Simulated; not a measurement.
Kinetic energies: the exact non-interacting value of the Kohn-Sham orbitals and orbital-free approximations, in hartree. Species: As4+ [Ar] 3d10 4s1; Re+ [Xe] 4f14 5d5 6s1. Calculated with a radial shooting solver on a logarithmic mesh with Libxc functionals: non-relativistic Kohn-Sham, LDA (Slater exchange, Perdew-Wang correlation), spin-polarised, spherical densities, point nucleus. Every spin shell is full or empty, so the densities are truly spherical. Functionals are evaluated on that one density, not self-consistently.

functional         As4+      Re+
exact           2226.67  15774.5
Thomas-Fermi     2090.6    15025
von Weizsacker   1064.7   5707.4
TF + vW          3155.4    20733
TF + vW/9        2208.9    15660
TF + vW/5        2303.6    16167
LC94             2225.8    15772
APBEK            2227.6    15776
Perdew 92        2209.2    15661
Thakkar          2215.0    15649
Pearson          2200.2    15634
PG1              2624.3    17775
DePristo-Kress   2223.5    15738

Of two timed runs behind this, the shorter took 0.14 s of wall time and the longer 0.27 s, on one thread (processor not recorded).
